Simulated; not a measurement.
`[CH3][Ge]([OH])([OH])[F]` + `[OH][GaH][OH]` → `[CH3][GeH]([OH])[F]` + `[OH][Ga]([OH])[OH]`  (redistribution)

Calculated with an electronic-structure code (gas phase, PBE0-D4/def2-TZVP geometries, no zero-point term in ΔE). CCSD(T)/CBS adds triple-zeta CCSD(T) − MP2 to the extrapolated MP2 energy (def2 sets, frozen cores). DFT in def2-TZVPP. HSE06 is defined as in plane-wave codes. For Ga, Ge outer-core shells are correlated without core-valence functions, which leaves a few kJ/mol of doubt a bond. Scalar relativity is left out up to krypton. One conformer a species, not always the lowest.

| level | ΔE (kcal/mol) | difference from CCSD(T)/CBS |
| --- | --- | --- |
| LDA (SPW92) | 1.8 | 1.3 |
| PBE-D4 | 1.0 | 0.5 |
| PBE0-D4 | 1.0 | 0.5 |
| HSE06-D4 | 1.0 | 0.5 |
| ωB97X-V | 1.1 | 0.6 |
| PBE | 0.7 | 0.2 |
| PBE0 | 0.8 | 0.3 |
| CCSD/def2-TZVPP | 0.2 | -0.3 |
| MP2/def2-QZVPP | 0.0 | -0.5 |
| HF/CBS(def2) | 0.6 | 0.1 |
| CCSD(T)/CBS | 0.5 | 0 |

Largest T1 diagnostic among the species: 0.015.

At CCSD(T), def2-SVP lies −1.7 kcal/mol from the extrapolated value and def2-TZVPP −0.2 kcal/mol. Leaving LDA and LC-ωPBE aside and taking each functional with its dispersion term where it has one, the values, not all of them listed here, spread over 1.9 kcal/mol, from B2PLYP to B97M-V. LDA lies +1.1 kcal/mol from PBE without D4.

CCSD(T)/CBS has its own doubt, a few kJ/mol and more with outer-core shells, so smaller differences from it don't rank the levels.

Wall-clock times of runs on species here (6 to 10 atoms): LC-wPBE/def2-TZVPP single point (3 runs), 1 to 1.8 s each; PBE0-D4/def2-TZVP vibrational analysis (4 runs), 31 to 92 s each. They ran on 2 to 4 threads of various AMD EPYC, Arm Neoverse and Intel Xeon processors. The hosts were shared with other jobs. The program was a development build.
